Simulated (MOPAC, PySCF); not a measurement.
C3H6Si, SMILES `[SiH2]=C1CC1`, neutral singlet in the gas phase. 

Cartesian coordinates (Å):
SMILES: C1CC1=[SiH2]
```xyz
10

Si     1.4118    -0.6872    -1.0963
C      0.1583    -0.0773    -0.1229
C     -1.2916     0.0944     0.1255
C     -0.2682     0.6649     1.0857
H      1.1374    -1.4443    -2.3457
H      2.8430    -0.4932    -0.7452
H     -1.8690    -0.7773     0.4448
H     -1.8470     0.7894    -0.5097
H     -0.1264     1.7487     1.1047
H     -0.1483     0.1819     2.0591
```
Charge 0, spin multiplicity 1.

All levels are single points at this geometry (PBE-D3(BJ)/def2-TZVP); Pople sets use spherical d functions. Orbital energies aren't observables, and empty levels follow the basis.

```json
[
 {"level": "PBE-D3(BJ)/def2-TZVP in PySCF", "HOMO (eV)": "-5.20", "LUMO (eV)": "-1.95", "gap (eV)": "3.25", "dipole (D)": "0.13", "vertical IE, Delta-SCF (eV)": "8.12"},
 {"level": "B3LYP/6-311+G** in PySCF", "HOMO (eV)": "-5.94", "LUMO (eV)": "-1.36", "gap (eV)": "4.58", "dipole (D)": "0.04", "vertical IE, Delta-SCF (eV)": "–"},
 {"level": "B3LYP/LANL2DZ in PySCF", "HOMO (eV)": "-5.97", "LUMO (eV)": "-1.03", "gap (eV)": "4.94", "dipole (D)": "0.31", "vertical IE, Delta-SCF (eV)": "–"},
 {"level": "BP86/6-31G* in PySCF", "HOMO (eV)": "-5.14", "LUMO (eV)": "-1.73", "gap (eV)": "3.41", "dipole (D)": "0.46", "vertical IE, Delta-SCF (eV)": "–"},
 {"level": "HF/6-31G* in PySCF", "HOMO (eV)": "-7.92", "LUMO (eV)": "2.44", "gap (eV)": "10.36", "dipole (D)": "0.08", "vertical IE, Delta-SCF (eV)": "6.68"},
 {"level": "PM3 in MOPAC", "HOMO (eV)": "-8.26", "LUMO (eV)": "-0.54", "gap (eV)": "7.72", "dipole (D)": "0.16", "vertical IE, Delta-SCF (eV)": "–"}
]
```
